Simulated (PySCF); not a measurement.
Match the calculated data to a structure.

All candidates are C3H6Se.

| technique | computed result |
| --- | --- |
| 1H NMR | chemical shifts (computed TMS as zero) by class: 2.99 (4 H), 2.79 (2 H) ppm [GIAO PBE0/pcSseg-1] |
| Rotational structure | rotational constants A, B, C: 9.762, 4.225, 3.174 GHz [PBE0-D3(BJ)/def2-SVP] |
| XPS | C1s 290.9 (×2), C1s 291.1 eV [ΔSCF SCAN, pcX-2 on the ionised atom, pcseg-1 elsewhere, spin-free X2C] |
| 13C NMR | chemical shifts (computed TMS as zero) by class: 32.2 (1 C), 27.0 (2 C) ppm [GIAO PBE0/pcSseg-1] |
| Dipole | 1.81 D [B3LYP/def2-SVPD] |
| Couplings | largest of the computed one-bond spin–spin couplings (means over like bonds): 13C–1H +154.4 (×4), 13C–1H +137.9 (×2), 13C–13C +34.6 (×2) Hz [B3LYP/pcJ-1 (pcSseg-1 on Se), spin–dipole term left out] |
| UV, first state | lowest singlet excitation: 3.76 eV (330 nm, f = 0.000) [TDDFT B3LYP/def2-SVPD] |

Gas-phase values; electronic properties from PySCF, density fitting. Levels stand in brackets. Geometry: PBE0-D3(BJ)/def2-SVP; no solvent, vibrations or thermal averaging. The calculation (core ionisation apart) is non-relativistic and has no spin–orbit coupling, an omission that weighs most on selenium. NMR classes are plain means over equivalent atoms (diastereotopic ones count apart unless rotation or inversion swaps them), as if these changed places fast.

Question: Which candidate is it?
A. `C=C[Se]C`
B. `CC(C)=[Se]`
C. `CCC=[Se]`
D. `C=CC[SeH]`
E. `C1C[Se]C1`

Answer: E. It is `C1C[Se]C1`. Numbering: `[CH2:1]1[CH2:2][Se:3][CH2:4]1`. 3 carbons fall into 2 classes; from least to most shielded: four-membered-ring carbon [C1] (32.2 ppm), ring sp3 carbon bound to selenium [C2/C4] (27.0 ppm, 2 C). Hydrogen classes from least to most shielded: 4 H on 2 like atoms (sp3 carbon bound to selenium), C2/C4 (2.99 ppm, a mean of values up to 1.1 ppm apart in this geometry), 2 H on a four-membered-ring carbon, C1 (2.79 ppm, a mean of values up to 1.3 ppm apart in this geometry). The couplings run between: +154.4 Hz, sp3 carbon bound to selenium [C2] and its hydrogen (with 3 like pairs); +137.9 Hz, four-membered-ring carbon [C1] and its hydrogen (with 1 like pair); +34.6 Hz, four-membered-ring carbon [C1] and sp3 carbon bound to selenium [C2] (with 1 like pair). The core levels belong to: C1s 290.9 eV, sp3 carbon bound to selenium [C2/C4]; C1s 291.1 eV, four-membered-ring carbon [C1]. No core level of Se was computed. S1 is mainly HOMO→LUMO (weight 0.99); the largest Löwdin shares of the orbital it empties are 0.74 on the selenium bonded to 2 C and 0.09 on each of 2 atoms of one kind (sp3 carbon bound to selenium), of the orbital it fills 0.60 on the selenium bonded to 2 C and 0.13 on each of 2 atoms of one kind (sp3 carbon bound to selenium). The optimised geometry has point group Cs and is an asymmetric top. NMR values of atoms bound to Se lack the spin–orbit term that these neighbours bring.

The others, at the same levels:
- `C=C[Se]C` fails: its computed lowest singlet excitation is 4.60 eV (270 nm, f = 0.000) (against 3.76 eV), rotational constant A is 8.028 GHz (against 9.762 GHz) and smallest rotational constant is 2.607 GHz (against 3.174 GHz).
- `CC(C)=[Se]` fails: its computed 13C shifts are 297.0 (1 C), 45.9 (2 C) ppm, 1H shifts are 3.19 (6 H) ppm and lowest singlet excitation is 2.14 eV (581 nm, f = 0.000) (against 3.76 eV).
- `CCC=[Se]` fails: it has 3 carbon classes against 2; its computed 13C shifts are 297.2 (1 C), 54.7 (1 C), 14.7 (1 C) ppm, 1H shifts are 12.11 (1 H), 3.26 (2 H), 1.34 (3 H) ppm and rotational constant A is 22.570 GHz (against 9.762 GHz).
- `C=CC[SeH]` fails: it has 3 carbon classes against 2; its computed 13C shifts are 148.3 (1 C), 120.5 (1 C), 32.2 (1 C) ppm, core binding energies are C1s 290.2, C1s 290.8, C1s 291.3 eV and 1H shifts are 6.16 (1 H), 5.28 (1 H), 5.13 (1 H), 2.90 (2 H), 1.66 (1 H) ppm.

Each candidate is one conformer, not necessarily the lowest. The conformers computed, where there is a choice (atom-mapped SMILES and torsion angles):
- `[CH2:1]=[CH:2][Se:3][CH3:4]`: C1–C2–Se3–C4 -1°
- `[CH3:1][CH2:2][CH:3]=[Se:4]`: C1–C2–C3–Se4 -125°
- `[CH2:1]=[CH:2][CH2:3][SeH:4]`: C1–C2–C3–Se4 -117°, H–Se4–C3–C2 58°

Cost: 13 timed runs behind this (inputs of 10 atoms) needed 7.3 to 68 s of wall time each (median 25 s), on one thread of Arm Neoverse V2 (where recorded). For example: PBE0/pcSseg-1 NMR shielding (4 runs), 7.3 to 16 s each; TDDFT B3LYP/def2-SVPD (3 runs), 25 to 41 s each; PBE0-D3(BJ)/def2-SVP geometry optimisation (3 runs), 21 to 68 s each. The times give a sense of scale, and aren't a controlled comparison. Some hosts were shared, so the times are rough.
